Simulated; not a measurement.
Mean bond length (Å) of eight silicon and germanium compounds: PBE-D3(BJ) beside B3LYP-D3(BJ), computed with an electronic-structure code for isolated molecules in the bases named; differences from unrounded values. The eight are the first of their class met in an unordered collection, after screening for sound electronic states; none was chosen by its value. Each level has its own optimised geometry.

```tsv
molecule	basis	B3LYP-D3(BJ)
CH4ClFOSi, SMILES OC[Si@@H](F)Cl	def2-SVP	1.457
C₃H₇NOSi, SMILES C(C#N)CO[SiH3]	def2-SVP	1.343
CH8ClNSi2, SMILES [Si@](Cl)([SiH3])(C)N	def2-SVP	1.490
ClH6NSSi2, SMILES N[SiH2]S[SiH2]Cl	def2-SVP	1.611
Si(H)2(OAc)(OH) (C₂H₆O₃Si), SMILES CC(=O)O[SiH2]O	def2-SVP	1.332
C₃H₅ClGeO, SMILES C=[C](Cl)[GeH2][CH]=O	def2-SVP	1.467
CH4F2SSi, SMILES C[Si](F)(F)S	def2-SVP	1.485
C3H8O2Si, SMILES C[C@@H](C=O)[SiH2]O	def2-SVP	1.331
```

Estimate the PBE-D3(BJ) values and say how PBE-D3(BJ) differs from B3LYP-D3(BJ) over the set. (The exact figures need the calculation; the answer reports its results.)


| molecule | PBE-D3(BJ) | difference |
|---|---|---|
| CH4ClFOSi, SMILES OC[Si@@H](F)Cl | 1.466 | 0.009 |
| C₃H₇NOSi, SMILES C(C#N)CO[SiH3] | 1.353 | 0.009 |
| CH8ClNSi2, SMILES [Si@](Cl)([SiH3])(C)N | 1.498 | 0.008 |
| ClH6NSSi2, SMILES N[SiH2]S[SiH2]Cl | 1.620 | 0.010 |
| Si(H)2(OAc)(OH) (C₂H₆O₃Si), SMILES CC(=O)O[SiH2]O | 1.343 | 0.011 |
| C₃H₅ClGeO, SMILES C=[C](Cl)[GeH2][CH]=O | 1.475 | 0.007 |
| CH4F2SSi, SMILES C[Si](F)(F)S | 1.493 | 0.008 |
| C3H8O2Si, SMILES C[C@@H](C=O)[SiH2]O | 1.340 | 0.009 |
PBE-D3(BJ) lies below B3LYP-D3(BJ) in 0 and above it in 8 of the eight; the mean signed difference is 0.009 and the largest 0.011 Å.
